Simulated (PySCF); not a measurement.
Screening by computed properties: pick the candidate that meets the target.

All species are isolated and taken at one optimised geometry, non-relativistic unless stated. Electronic properties by PySCF.

The conformers computed, where there is a choice (atom-mapped SMILES and torsion angles):
- `[CH3:1][CH2:2][SiH2:3][SiH2:4][SiH2:5][SiH3:6]`: C1–C2–Si3–Si4 61°, C2–Si3–Si4–Si5 -139°, Si3–Si4–Si5–Si6 101°
- `[CH2:1]=[CH:2][O:3][CH2:4][O:5][CH2:6][F:7]`: C1–C2–O3–C4 -172°, C2–O3–C4–O5 68°, O3–C4–O5–C6 68°, C4–O5–C6–F7 73°
- `[CH3:1][O:2][C@@H:3]([CH:4]=[O:5])[CH2:6][F:7]`: C1–O2–C3–C4 165°, O2–C3–C4–O5 161°, O2–C3–C6–F7 87°
- `[CH3:1][O:2][C@:3]1([F:4])[CH2:5][O:6][CH:7]=[C:8]1[F:9]`: C1–O2–C3–F4 -63°
- `[CH3:1][O:2][C@@H:3]1[CH2:4][C@@H:5]([F:6])[O:7]1`: C1–O2–C3–C4 173°
- `[CH3:1][CH2:2][Si@H:3]([SiH3:4])[SiH2:5][SiH3:6]`: C1–C2–Si3–Si4 180°, C2–Si3–Si5–Si6 45°
- `[CH3:1][CH2:2][Si:3]([SiH3:4])([SiH3:5])[SiH3:6]`: C1–C2–Si3–Si4 180°

The conformers of `C[C@@H]1OC[C@@H](F)O1` and `C[C@@H]1OC[C@H](F)O1` aren't listed.

Question: Wanted: static isotropic polarisability between 60 au and 100 au (CAM-B3LYP/def2-SVPD) and dipole moment above 1.2 D (CAM-B3LYP/def2-SVPD), at GFN2-xTB geometries. Which candidate meets both?
A. `CO[C@@H](C=O)CF`
B. `C(OCOC=C)F`
C. `CC[SiH2][SiH2][SiH2][SiH3]`
D. `CO[C@]1(F)COC=C1F`

Answer: B. Computed values:
```
                   species  static isotropic polarisability  dipole moment
           CO[C@@H](C=O)CF                          57.0 au         2.18 D
                C(OCOC=C)F                          60.8 au         1.39 D
         CO[C@]1(F)COC=C1F                          65.6 au         1.05 D
CC[SiH2][SiH2][SiH2][SiH3]                         143.8 au         0.78 D
```

Question: Wanted: lowest triplet excitation (Tamm–Dancoff) below 4.1 eV (TDA CAM-B3LYP/def2-SVPD) and HOMO energy below -9 eV (CAM-B3LYP/def2-SVPD), at GFN2-xTB geometries. Which candidate meets both?
A. `CC[SiH2][SiH2][SiH2][SiH3]`
B. `C1O[C@@H](C)O[C@@H]1F`
C. `C=COCOCF`
D. `CO[C@]1(F)COC=C1F`
E. `CO[C@@H]1C[C@@H](F)O1`
F. `CO[C@@H](C=O)CF`

Answer: F. Computed values:
```csv
species,lowest triplet excitation (Tamm–Dancoff),HOMO energy
CO[C@@H](C=O)CF,3.67 eV,-9.38 eV
CO[C@]1(F)COC=C1F,4.00 eV,-8.30 eV
C=COCOCF,4.29 eV,-8.51 eV
CC[SiH2][SiH2][SiH2][SiH3],5.69 eV,-9.13 eV
C1O[C@@H](C)O[C@@H]1F,7.62 eV,-9.56 eV
CO[C@@H]1C[C@@H](F)O1,7.83 eV,-9.75 eV
```

Question: Wanted: HOMO–LUMO gap between 9.3 eV and 9.7 eV (CAM-B3LYP/def2-SVPD) and lowest singlet excitation below 6.4 eV (TDDFT CAM-B3LYP/def2-SVPD), at GFN2-xTB geometries. Which candidate meets both?
A. `CO[C@@H]1C[C@@H](F)O1`
B. `C[C@@H]1OC[C@H](F)O1`
C. `CC[SiH2][SiH2][SiH2][SiH3]`
D. `CC[Si@H]([SiH3])[SiH2][SiH3]`
E. `C([C@H](C=O)OC)F`
F. `C=COCOCF`
G. `C[C@@H]1OC[C@@H](F)O1`

Answer: C. Computed values:
```csv
species,HOMO–LUMO gap,lowest singlet excitation
C([C@H](C=O)OC)F,9.24 eV,4.27 eV
CC[SiH2][SiH2][SiH2][SiH3],9.45 eV,6.28 eV
CC[Si@H]([SiH3])[SiH2][SiH3],9.64 eV,6.56 eV
C=COCOCF,9.75 eV,6.84 eV
C[C@@H]1OC[C@H](F)O1,10.70 eV,7.63 eV
C[C@@H]1OC[C@@H](F)O1,10.90 eV,7.82 eV
CO[C@@H]1C[C@@H](F)O1,11.14 eV,8.03 eV
```

Question: Wanted: electronic spatial extent ⟨r²⟩ about the centre of nuclear charge between 900 bohr² and 1400 bohr² (CAM-B3LYP/def2-SVPD) and smallest rotational constant above 0.8 GHz (GFN2-xTB), at GFN2-xTB geometries. Which candidate meets both?
A. `CC[Si]([SiH3])([SiH3])[SiH3]`
B. `CO[C@@H](C=O)CF`
C. `C=COCOCF`
D. `CC[SiH2][SiH2][SiH2][SiH3]`
E. `CC[Si@H]([SiH3])[SiH2][SiH3]`
F. `CO[C@@H]1C[C@@H](F)O1`

Answer: C. Computed values:
| species | electronic spatial extent ⟨r²⟩ about the centre of nuclear charge | smallest rotational constant |
| --- | --- | --- |
| CO[C@@H]1C[C@@H](F)O1 | 823 bohr² | 1.428 GHz |
| CO[C@@H](C=O)CF | 843 bohr² | 1.356 GHz |
| C=COCOCF | 964 bohr² | 1.212 GHz |
| CC[Si]([SiH3])([SiH3])[SiH3] | 1741 bohr² | 0.901 GHz |
| CC[Si@H]([SiH3])[SiH2][SiH3] | 1909 bohr² | 0.680 GHz |
| CC[SiH2][SiH2][SiH2][SiH3] | 2355 bohr² | 0.502 GHz |

Cost: 9 timed runs behind this (TDDFT CAM-B3LYP/def2-SVPD; inputs of 14 to 20 atoms) needed 44 s to 2.4 min of wall time each (median 81 s), on one thread of various Arm Neoverse processors. The hosts were shared with other jobs, which can slow a run.
